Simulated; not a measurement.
All-electron atom: the mercury ion Hg2+ in [Xe] 4f14 5d10. Calculated with a radial shooting solver on a logarithmic mesh with Libxc functionals: non-relativistic Kohn-Sham, PBE, spin-polarised, spherical densities, point nucleus; relativity is left out, which matters for an element this heavy.

Normalised radial functions P(r) = r R(r), r in bohr:

| r | 5s | 5p | 5d |
|---|---|---|---|
| 0.001464 | 0.0647 | 0.0022 | 0.0000 |
| 0.001691 | 0.0733 | 0.0029 | 0.0000 |
| 0.001952 | 0.0829 | 0.0038 | 0.0000 |
| 0.002255 | 0.0933 | 0.0051 | 0.0000 |
| 0.002583 | 0.1040 | 0.0066 | 0.0001 |
| 0.002983 | 0.1160 | 0.0086 | 0.0001 |
| 0.003445 | 0.1287 | 0.0113 | 0.0002 |
| 0.003979 | 0.1418 | 0.0147 | 0.0002 |
| 0.004559 | 0.1543 | 0.0189 | 0.0004 |
| 0.005265 | 0.1671 | 0.0245 | 0.0005 |
| 0.00608 | 0.1788 | 0.0315 | 0.0008 |
| 0.007022 | 0.1886 | 0.0405 | 0.0012 |
| 0.008045 | 0.1952 | 0.0509 | 0.0018 |
| 0.009291 | 0.1979 | 0.0645 | 0.0027 |
| 0.01073 | 0.1949 | 0.0811 | 0.0040 |
| 0.01239 | 0.1845 | 0.1009 | 0.0059 |
| 0.0142 | 0.1663 | 0.1227 | 0.0085 |
| 0.0164 | 0.1366 | 0.1491 | 0.0124 |
| 0.01894 | 0.0952 | 0.1782 | 0.0179 |
| 0.02187 | 0.0417 | 0.2089 | 0.0255 |
| 0.02505 | -0.0190 | 0.2378 | 0.0353 |
| 0.02893 | -0.0914 | 0.2652 | 0.0491 |
| 0.03342 | -0.1668 | 0.2856 | 0.0674 |
| 0.03859 | -0.2375 | 0.2936 | 0.0908 |
| 0.04421 | -0.2903 | 0.2846 | 0.1180 |
| 0.05106 | -0.3198 | 0.2518 | 0.1523 |
| 0.05897 | -0.3100 | 0.1905 | 0.1909 |
| 0.0681 | -0.2515 | 0.0992 | 0.2314 |
| 0.07802 | -0.1491 | -0.0113 | 0.2675 |
| 0.09011 | 0.0016 | -0.1437 | 0.2971 |
| 0.1041 | 0.1749 | -0.2733 | 0.3097 |
| 0.1202 | 0.3359 | -0.3740 | 0.2960 |
| 0.1377 | 0.4376 | -0.4163 | 0.2514 |
| 0.159 | 0.4523 | -0.3813 | 0.1660 |
| 0.1837 | 0.3462 | -0.2532 | 0.0434 |
| 0.2121 | 0.1244 | -0.0431 | -0.1049 |
| 0.243 | -0.1517 | 0.1959 | -0.2490 |
| 0.2806 | -0.4402 | 0.4339 | -0.3779 |
| 0.3241 | -0.6335 | 0.5878 | -0.4517 |
| 0.3743 | -0.6544 | 0.5995 | -0.4444 |
| 0.4288 | -0.4866 | 0.4575 | -0.3523 |
| 0.4952 | -0.1375 | 0.1631 | -0.1710 |
| 0.5719 | 0.3074 | -0.2207 | 0.0724 |
| 0.6605 | 0.7385 | -0.6105 | 0.3405 |
| 0.7567 | 1.0420 | -0.9094 | 0.5783 |
| 0.874 | 1.1945 | -1.0964 | 0.7784 |
| 1.009 | 1.1649 | -1.1290 | 0.8999 |
| 1.166 | 0.9942 | -1.0259 | 0.9342 |
| 1.335 | 0.7660 | -0.8471 | 0.8945 |
| 1.542 | 0.5188 | -0.6255 | 0.7954 |
| 1.781 | 0.3123 | -0.4169 | 0.6612 |
| 2.057 | 0.1659 | -0.2498 | 0.5148 |
| 2.357 | 0.0807 | -0.1387 | 0.3821 |
| 2.722 | 0.0325 | -0.0658 | 0.2598 |
| 3.143 | 0.0111 | -0.0272 | 0.1631 |
| 3.63 | 0.0031 | -0.0096 | 0.0932 |
| 4.159 | 0.0008 | -0.0030 | 0.0496 |
| 4.803 | 0.0001 | -0.0007 | 0.0224 |

5s: eigenvalue -110.66 eV, 4 radial nodes at r = 0.0241, 0.0900, 0.226, 0.519 bohr, <r> = 1.00 bohr, 90 % of the charge inside 1.43 bohr. 5p: eigenvalue -79.062 eV, 3 radial nodes at r = 0.0770, 0.218, 0.528 bohr, <r> = 1.08 bohr, 90 % of the charge inside 1.57 bohr. 5d: eigenvalue -29.593 eV, 2 radial nodes at r = 0.192, 0.549 bohr, <r> = 1.42 bohr, 90 % of the charge inside 2.17 bohr.

Run time: the run behind this took 0.39 s of wall time on one thread (processor not recorded).
